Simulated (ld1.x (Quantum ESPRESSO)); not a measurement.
Scattering properties, ultrasoft potential for Fr (Z = 87)

```
Element                 : Fr (Z = 87)
Generator               : ld1.x (Quantum ESPRESSO) 7.5
Type                    : ultrasoft
Functional              : PBE
Relativity              : fully relativistic
Frozen core             : [Xe] 4f14 5d10
Valence charge          : 9
Reference configuration : 6s2 6p6 7s1 7p0
Partial waves           : 6s (bound): rcut 2.70, rcutus 3.10 bohr; 7s (bound): rcut 2.70, rcutus 3.10 bohr; 6p (bound): rcut 3.70, rcutus 4.15 bohr; 7p (bound, empty): rcut 3.70, rcutus 4.15 bohr; 6d channel at 0.15 Ry: rcut 2.45, rcutus 3.25 bohr; 6d channel at 2.75 Ry: rcut 2.45, rcutus 3.25 bohr; 5f channel at 0.35 Ry: rcut 3.20, rcutus 3.65 bohr
Local potential         : all-electron potential smoothed inside 3.65 bohr (lloc = -1)
Core correction         : a·sin(br)/r model core inside 3.15 bohr
Augmentation charge     : PSQ, inside the norm-conserving radii
```

Open shells are filled in proportion to 2j + 1 (rel_dist='average').

The phase is arctan(r·u′/u) with u = r·R(r), unwrapped; energies in Ry, scanned from -4 to 5 Ry. A pole is an energy at which the radial function vanishes at the test radius. The pseudo phase is shifted by a multiple of π to meet the all-electron one at the reference energy, and phase errors are pseudo minus all-electron; the curves can meet again beyond the range given. Levels narrower than the energy grid can be missing from the lists of poles.

Question: For each channel, where are the poles, and over which energies does the pseudopotential scatter like the atom?

Answer:

```
channel  radius (bohr)  reference energy (Ry)  poles, all-electron       poles, pseudo  unbroken range about the reference energy with phases within 0.05 rad  phase error 1 Ry above the reference energy (rad)
      s           4.50                  -0.16    -2.06, 0.72, 4.01   -2.06, 0.28, 3.25                                                              below 0.1                                             -0.092
   p1/2           4.50                  -0.06    -1.12, 1.28, 4.72  -2.38, -1.12, 0.45                                                            -1.1 to 0.1                                             -0.496
   p3/2           4.50                  -0.04          -0.75, 1.61         -0.74, 0.35                                                            -0.1 to 0.0                                             -0.419
   d3/2           4.50                   0.15           0.42, 2.84          0.42, 2.84                                                              below 1.2                                             -0.038
   d5/2           4.50                   0.15           0.47, 2.93          0.47, 2.93                                                              below 1.3                                             -0.026
   f5/2           4.50                   0.35           0.70, 2.19          0.76, 3.42                                                              below 0.6                                             +1.891
   f7/2           4.50                   0.35           0.71, 2.22          0.77, 3.43                                                              below 0.6                                             +1.810
```

The ghost test of this file was not conclusive. Its overlap operator is not positive definite in a basis up to 400 Ry (lowest eigenvalue s -4.37, p1/2 -0.50, p3/2 -272.34), so the file is unfit for use: the generalised eigenproblem breaks down once the basis is large enough, and its test numbers describe a broken file.

Phases in the d5/2 channel:

```json
{"E (Ry)": "-4.00", "all-electron": "1.459", "pseudo": "1.459"}
{"E (Ry)": "-3.52", "all-electron": "1.452", "pseudo": "1.451"}
{"E (Ry)": "-3.04", "all-electron": "1.442", "pseudo": "1.442"}
{"E (Ry)": "-2.56", "all-electron": "1.431", "pseudo": "1.430"}
{"E (Ry)": "-2.08", "all-electron": "1.415", "pseudo": "1.414"}
{"E (Ry)": "-1.60", "all-electron": "1.392", "pseudo": "1.391"}
{"E (Ry)": "-1.12", "all-electron": "1.354", "pseudo": "1.353"}
{"E (Ry)": "-0.64", "all-electron": "1.274", "pseudo": "1.273"}
{"E (Ry)": "-0.16", "all-electron": "0.878", "pseudo": "0.874"}
{"E (Ry)": "0.32", "all-electron": "-1.447", "pseudo": "-1.448"}
{"E (Ry)": "0.80", "all-electron": "-1.725", "pseudo": "-1.732"}
{"E (Ry)": "1.28", "all-electron": "-2.132", "pseudo": "-2.185"}
{"E (Ry)": "1.76", "all-electron": "-4.236", "pseudo": "-4.270"}
{"E (Ry)": "2.24", "all-electron": "-4.586", "pseudo": "-4.588"}
{"E (Ry)": "2.72", "all-electron": "-4.684", "pseudo": "-4.684"}
{"E (Ry)": "3.20", "all-electron": "-4.745", "pseudo": "-4.747"}
{"E (Ry)": "3.68", "all-electron": "-4.809", "pseudo": "-4.824"}
{"E (Ry)": "4.16", "all-electron": "-4.931", "pseudo": "-5.088"}
{"E (Ry)": "4.64", "all-electron": "-5.789", "pseudo": "-7.515"}
```

The run behind this took 2.7 s (wall time) on one thread (processor not recorded).
